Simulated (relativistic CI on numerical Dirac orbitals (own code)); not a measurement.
**Rn XXV: computed level list**

Method of calculation: Dirac-Coulomb-Breit CI, KLI orbitals optimised for each configuration, model QED, unscaled Slater integrals (own radial code, finite nucleus).

Configuration list (outside the closed core [Kr] 4d10): 4f¹⁴5s², 4f¹⁴5s5p, 4f¹⁴5s5d, 4f¹³5s²5p, 4f¹⁴5s5f, 4f¹⁴5p5d, 4f¹⁴5s5g, 4f¹³5s²5d, 4f¹⁴5s6s, 4f¹⁴5s6p, 4f¹⁴5p5g, 4f¹³5s²5f, 4f¹⁴5d5f, 4f¹³5s²6s, 4f¹⁴5s6d, 4f¹³5s²6p, 4f¹⁴5p², 4f¹³5p³, 4f¹³5p²5d, 4f¹⁴5d², 4f¹³5p5d², 4f¹³5d³, 4f¹⁴5f², 4f¹³5p5f², 4f¹³5d5f², 4f¹⁴5p5f, 4f¹³5p²5f, 4f¹³5p5d5f, 4f¹⁴5g², 4f¹³5p5g², 4f¹³5d5g², 4f¹⁴5d5g, 4f¹³5p5d5g, 4f¹³5d²5g. Double excitations out of closed p, d and f shells are left out; levels of such configurations are missing from the list, as are those of other unlisted configurations, and high levels can miss mixing partners. These lack a partner that the ground configuration has and come out too high: 4f¹³5s²6s, 4f¹³5s²6p, 4f¹³5s²5f.

```
No.  Configuration  Term  J  E (cm⁻¹)    %  Next component (%)
  1        4f¹⁴5s²    ¹S  0         0   99        1 4f¹⁴5p² ¹S
  2       4f¹⁴5s5p   ³P°  0    392228  100                    
  3       4f¹⁴5s5p   ³P°  1    424541   78              22 ¹P°
  4       4f¹⁴5s5p   ³P°  2    753299  100                    
  5       4f¹⁴5s5p   ¹P°  1    831735   78              22 ³P°
  6        4f¹⁴5p²    ³P  0    899188   71               28 ¹S
  7      4f¹³5s²5p    ³D  3   1000971   59               26 ³F
  8      4f¹³5s²5p    ³G  4   1004902   44               33 ¹G
  9      4f¹³5s²5p    ³G  3   1058411   76               17 ¹F
 10      4f¹³5s²5p    ³F  2   1067589   41               33 ¹D
 11        4f¹⁴5p²    ³P  1   1227744  100                    
 12        4f¹⁴5p²    ¹D  2   1234509   63               33 ³P
 13      4f¹³5s²5p    ³G  5   1359554   99                    
 14      4f¹³5s²5p    ¹D  2   1363222   50               49 ³D
 15      4f¹³5s²5p    ¹F  3   1372243   43               37 ³D
 16      4f¹³5s²5p    ³F  4   1381540   72               25 ¹G
 17      4f¹³5s²5p    ³D  1   1407114   99       1 4f¹⁴5s5d ³D
 18      4f¹³5s²5p    ³G  4   1421787   53               41 ¹G
 19      4f¹³5s²5p    ³F  2   1430281   57               25 ³D
 20      4f¹³5s²5p    ³F  3   1437112   49               27 ¹F
 21       4f¹⁴5s5d    ³D  1   1484250   99      1 4f¹³5s²5p ³D
 22       4f¹⁴5s5d    ³D  2   1494271   75               18 ¹D
 23       4f¹⁴5s5d    ³D  3   1549461  100                    
 24        4f¹⁴5p²    ³P  2   1551663   35      34 4f¹⁴5s5d ¹D
 25       4f¹⁴5s5d    ¹D  2   1639495   43       28 4f¹⁴5p² ¹D
 26        4f¹⁴5p²    ¹S  0   1640041   71               28 ³P
 27       4f¹⁴5p5d   ³F°  2   1904347   76              19 ¹D°
 28       4f¹⁴5p5d   ³D°  1   1975316   55              26 ¹P°
 29       4f¹⁴5p5d   ³F°  3   2006863   59              21 ¹F°
 30       4f¹⁴5p5d   ³P°  2   2008894   47              32 ³D°
```

Energies count from the lowest computed level; ° marks odd parity.

The mean weight of the leading LS term, summed over parents, in these 30 levels is 70 %, and that of the leading jj configuration (from the same eigenvectors) 95 %, so jj coupling describes them better and the LS labels are nominal.

At this charge energies of transitions that change n are usually good to better than 1 %, and those within a shell (Δn = 0) to a few per cent.

LS names give the leading component of a level, which can be under half, so a name can repeat, a term be missing and a line seem to break the LS rules.

The run behind this took 17 s of wall time on one thread of Arm Neoverse V1. The host was shared with other jobs, which can slow a run.
